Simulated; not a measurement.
Consider the formal exchange of groups at the Se–P bond: `P[SeH]` + `CNC(N)=S` → `NC(=S)[SeH]` + `CNP`.

Calculated with an electronic-structure code (gas phase, PBE0-D4/def2-TZVP geometries, no zero-point term in ΔE). CBS: MP2 limit from def2 TZ/QZ plus the TZ coupled-cluster correction, frozen cores. Functionals use def2-TZVPP. For Se outer-core shells are correlated without core-valence functions, which leaves a few kJ/mol of doubt a bond. Scalar relativity is left out up to krypton. One conformer a species, not always the lowest.

`P[SeH]`:

Z-matrix (Å, degrees):
```
P
Se 1 2.263
H 1 1.419 2 96.7
H 1 1.419 2 96.7 3 -93.8
H 2 1.468 1 92.8 3 -133.1
```

`CNC(N)=S`:

```xyz
11

C     0.771    1.143   -0.286
N     0.550    0.078    0.654
C    -0.348   -0.916    0.519
N    -1.119   -0.872   -0.590
S    -0.478   -2.141    1.639
H     1.601    1.754    0.064
H     1.032    0.759   -1.279
H    -0.103    1.798   -0.379
H     1.123    0.007    1.476
H    -1.851   -1.556   -0.648
H    -1.178   -0.054   -1.170
```

`NC(=S)[SeH]`:

Z-matrix (Å, degrees):
```
N
C 1 1.339
H 1 1.006 2 118.1
H 1 1.005 2 122.9 3 -179.7
S 2 1.633 1 124.3 3 -0.0
Se 2 1.923 1 111.6 3 180.0
H 6 1.462 2 92.6 1 -179.8
```

`CNP`:

Z-matrix (Å, degrees):
```
C
N 1 1.448
H 1 1.093 2 110.0
H 1 1.092 2 109.0 3 117.9
H 1 1.099 2 114.1 3 -121.7
P 2 1.699 1 118.1 3 -159.3
H 2 1.009 1 113.1 3 58.0
H 6 1.420 2 98.4 1 166.7
H 6 1.434 2 104.2 1 -98.4
```

```tsv
species	PBE energy (Eh)
`P[SeH]`	-2744.20116
`CNC(N)=S`	-587.21776
`NC(=S)[SeH]`	-2893.81869
`CNP`	-437.56669
```

**Question.** Work out ΔE.

**Answer.** ΔE = (-2893.81869) + (-437.56669) − (-2744.20116) − (-587.21776) = 0.03354 Eh = +21.0 kcal/mol. CCSD(T)/CBS gives +19.9 kcal/mol.

Largest T1 diagnostic among the species: 0.015.

From PBE to PBE0 (25 % exact exchange), in def2-TZVPP and without D4, ΔE moves by +1.5 kcal/mol. In def2-TZVPP, CCSD(T) changes the Hartree–Fock value by −4.9 kcal/mol (the triples alone add −0.9 kcal/mol) and MP2 changes it by −6.0 kcal/mol.

Wall-clock times of runs on species here (5 to 11 atoms): PBE0-D4/def2-TZVPP single point (4 runs), 1.6 to 4.3 s each on 2 to 4 threads; PBE0-D4/def2-TZVP relaxation (4 runs), 12 to 50 s each on 2 to 4 threads; PBE0-D4/def2-TZVP vibrational analysis (3 runs), 38 s to 2.3 min each on 2 threads; CCSD(T)/def2-TZVPP single point (4 runs), 10 s to 2.8 min each on 2 to 4 threads. They ran on various Arm Neoverse and Intel Xeon processors. The hosts were shared, and the program was a development build.
